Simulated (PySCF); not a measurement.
One of the candidates below gave these computed data.

| technique | computed result |
| --- | --- |
| UV, strongest line | among the 8 lowest singlet transitions: S3 at 5.99 eV (207 nm, f = 0.342) [TDDFT CAM-B3LYP/def2-SVPD] |
| Polarisability | 75.4 au [CAM-B3LYP/def2-SVPD] |
| Dipole | 2.22 D [CAM-B3LYP/def2-SVPD] |
| Triplet | lowest triplet excitation (Tamm–Dancoff): 3.50 eV [TDA CAM-B3LYP/def2-SVPD] |
| UV, first state | lowest singlet excitation: 4.45 eV (279 nm, f = 0.010) [TDDFT CAM-B3LYP/def2-SVPD] |
| Rotational structure | rotational constants A, B, C: 3.211, 1.609, 1.118 GHz [GFN2-xTB] |

Electronic properties: PySCF, gas phase, density fitting. Levels stand in brackets. The structure is a single GFN2-xTB conformer in the gas phase; no vibrational or solvent corrections.

**Question.** Which candidate is it?
A. `c1nnc(C2CC2)o1`
B. `CNC(=O)/C=C\C#N`
C. `C=Cc1nnc(C)o1`

**Answer.** B. It is `CNC(=O)/C=C\C#N`. Numbering: `[CH3:1][NH:2][C:3](=[O:4])/[CH:5]=[CH:6]\[C:7]#[N:8]`. Its formula, C5H6N2O, gives 4 degrees of unsaturation: 0 rings and 4 π bonds in the structure found. S1 is mainly HOMO−1→LUMO (weight 0.82); the largest Löwdin shares of the orbital it empties are 0.67 on the amide oxygen, 0.09 on the amide carbonyl carbon, 0.08 on an alkene CH carbon and 0.05 on the amide nitrogen, of the orbital it fills 0.27 on an alkene CH carbon, 0.22 on an alkene CH carbon, 0.13 on the nitrile nitrogen and 0.11 on the nitrile carbon. The optimised geometry has point group C1 and is an asymmetric top.

The others, at the same levels:
- `c1nnc(C2CC2)o1` fails: its computed lowest singlet excitation is 5.85 eV (212 nm, f = 0.000) (against 4.45 eV), lowest triplet excitation (Tamm–Dancoff) is 4.49 eV (against 3.50 eV) and strongest line among the 8 lowest singlet transitions is S2 at 6.42 eV (193 nm, f = 0.303) (against S3 at 5.99 eV).
- `C=Cc1nnc(C)o1` fails: its computed lowest singlet excitation is 5.26 eV (236 nm, f = 0.001) (against 4.45 eV), strongest line among the 8 lowest singlet transitions is S2 at 5.40 eV (230 nm, f = 0.490) (against S3 at 5.99 eV) and static isotropic polarisability is 77.6 au (against 75.4 au).

Each candidate is one conformer, not necessarily the lowest. The conformers computed, where there is a choice (atom-mapped SMILES and torsion angles):
- `[CH3:1][NH:2][C:3](=[O:4])/[CH:5]=[CH:6]\[C:7]#[N:8]`: C1–N2–C3–O4 3°, N2–C3–C5–C6 33°
- `[cH:1]1[n:2][n:3][c:4]([CH:5]2[CH2:6][CH2:7]2)[o:8]1`: N3–C4–C5–C6 145°
- `[CH2:1]=[CH:2][c:3]1[n:4][n:5][c:6]([CH3:7])[o:8]1`: C1–C2–C3–N4 180°

Timing: 3 timed runs behind this (TDDFT CAM-B3LYP/def2-SVPD; inputs of 14 atoms) took 40 to 50 s of wall time each, on one thread of Intel Xeon Platinum 8259CL (where recorded). Some hosts were shared with other jobs.
